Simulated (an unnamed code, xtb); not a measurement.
GFN2-xTB against PBE0-D3(BJ) for F4Li4, multiplicity 1. Each level is taken at its own relaxed geometries (xtb for GFN2-xTB; the unnamed code for the rest; where no basis is named, def2-TZVP; DFT functionals carry a dispersion term only where D3 is named).

The structure compared is the lowest at PBE0-D3(BJ) among those that both levels reach and that pass the checks made (modes over 15 cm⁻¹, clear bonding, no singlet with degenerate open orbitals and, where defined, T1 under 0.022 for singlets or 0.03 for open shells and <S²> within 0.1 of the pure value). Its geometry at PBE0-D3(BJ):

```xyz
8

Li    -0.8626    -0.8626    -0.8626
F      0.9566    -0.9566    -0.9566
Li     0.8626     0.8626    -0.8626
F     -0.9566     0.9566    -0.9566
Li    -0.8626     0.8626     0.8626
F      0.9566     0.9566     0.9566
Li     0.8626    -0.8626     0.8626
F     -0.9566    -0.9566     0.9566
```
Charge 0, spin multiplicity 1.

At GFN2-xTB another end (planar, 12 bonds (4 F with 2 neighbours, 4 Li with 4 neighbours); D2h) lies 7.9 kcal/mol lower (xTB's electronic state there is unchecked); it is left out because it fails a check (borderline bonding).

```
quantity                               GFN2-xTB  PBE0-D3(BJ)  GFN2-xTB − PBE0-D3(BJ)
-------------------------------------  --------  -----------  ----------------------
mean F–Li bond (Å)                        1.811        1.824                  -0.013
highest mode (cm⁻¹)                         526          598                     -72
harmonic zero-point energy (kcal/mol)      8.77        10.98                   -2.22
```

The ab initio and DFT runs are restricted. Only some starts were tried; other isomers or loose complexes may lie lower. Modes are matched by rank, not by symmetry. 

PBE0-D3(BJ) is itself an approximate functional, so these are differences between two approximations. Differences are taken before rounding.
Bonds are judged by distance (1.2 times the sum of covalent radii, 1.32 for bridging hydrogen, 1.5 where pieces are held stiffly; atoms across a flat four-ring of two O, N, S or halogen bridges, and doubly bridged s-block atoms, are not joined).
